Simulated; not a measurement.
Reactions of CH4B2F2O2, SMILES `OBCOB(F)F`.

Isolated molecules relaxed with PBE0-D4/def2-TZVP; ΔE leaves out vibrations. CBS: MP2 limit from def2 TZ/QZ plus the TZ coupled-cluster correction, frozen cores. This one scheme is used for every species. DFT in def2-TZVPP. def2 core potentials past Kr. For Te outer-core shells are correlated without core-valence functions, which leaves a few kJ/mol of doubt a bond. Each species was taken in one conformer, which may not be the lowest.

```tsv
reaction	CCSD(T)/CBS(def2) (kJ/mol)
`OBCOB(F)F` + CH₄ → `CCOB(F)F` + `BO`	?
`OBCOB(F)F` + `[SiH3]N[SiH3]` → `FB(F)N([SiH3])[SiH3]` + `OBCO`	35
`OBCOB(F)F` + `C[SiH2]C=O` → `O=C[SiH2]BO` + `CCOB(F)F`	46
`OBCOB(F)F` + `C=N` → `N=CBO` + `COB(F)F`	-7
`OBCOB(F)F` + `N=C=O` → `O=C=NB(F)F` + `OBCO`	45
`OBCOB(F)F` + CH₃NH₂ → `CNB(F)F` + `OBCO`	18
`OBCOB(F)F` + H₂Te → `OB[TeH]` + `COB(F)F`	-38
`OBCOB(F)F` + `CCN` → `NCBO` + `CCOB(F)F`	?
`OBCOB(F)F` + `[NH2][AlH2]` → `OB[NH][AlH2]` + `COB(F)F`	-90
`OBCOB(F)F` + `OCO` → `OBOCO` + `COB(F)F`	?
```

Task: Fill in the missing values. (An estimate is asked.)

Result: Computed: `OBCOB(F)F` + CH₄ → `CCOB(F)F` + `BO`: +49.0 kJ/mol; `OBCOB(F)F` + `CCN` → `NCBO` + `CCOB(F)F`: -9.3 kJ/mol; `OBCOB(F)F` + `OCO` → `OBOCO` + `COB(F)F`: -114.8 kJ/mol.

Largest T1 diagnostic: 0.018, for `N=C=O`.

Wall-clock times of runs on species here (3 to 12 atoms): PBE0-D4/def2-TZVPP single point (24 runs), 0.25 to 6.5 s each; PBE0-D4/def2-TZVP vibrational analysis (20 runs), 1.5 s to 4.2 min each. They ran on 2 to 4 threads of various AMD EPYC, Arm Neoverse and Intel Xeon processors (where recorded). Some hosts were shared with other jobs. The program was a development build.
